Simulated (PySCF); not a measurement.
Excited states of At⁵⁺ (astatine, charge +5)

Ground state [Xe] 4f14 5d10 6s2, ¹S. All numbers are calculated (PySCF 2.14, scalar relativity through the core potential, in def2-TZVPPD with one added diffuse shell each of s, p, d, f type with the def2 core potential (60 electrons) (8s7p5d3f, 75 functions)). Vertical excitation energies in eV without spin-orbit coupling; excited terms of each kind are numbered among those the solver found. Frozen: 5s2 5p6.

| term | leading excitation | EOM-EE-CCSD |
| --- | --- | --- |
| 1 3P° | 6s → p | 14.896 |
| 1 1P° | 6s → p | 18.624 |
| 1 3D | 6s → d | 34.154 |
| 1 3S | 6s → s | 36.710 |
| 1 1D | 6s → d | 37.111 |
| 1 3F° | 6s → f | 37.379 |
| 1 1S | 6s → s | 37.828 |
| 1 1F° | 6s → f | 38.375 |
| 2 3P° | 6s → p | 43.231 |
| 2 1P° | 6s → p | 43.302 |
| 2 3D | 6s → d | 50.588 |
| 2 1D | 6s → d | 50.745 |

Doubly excited terms such as np² are absent. The solver can miss terms.

Cost: the PySCF run behind this took 92 s (wall time) on one thread of Arm Neoverse V1. The host was shared, so the time is rough.
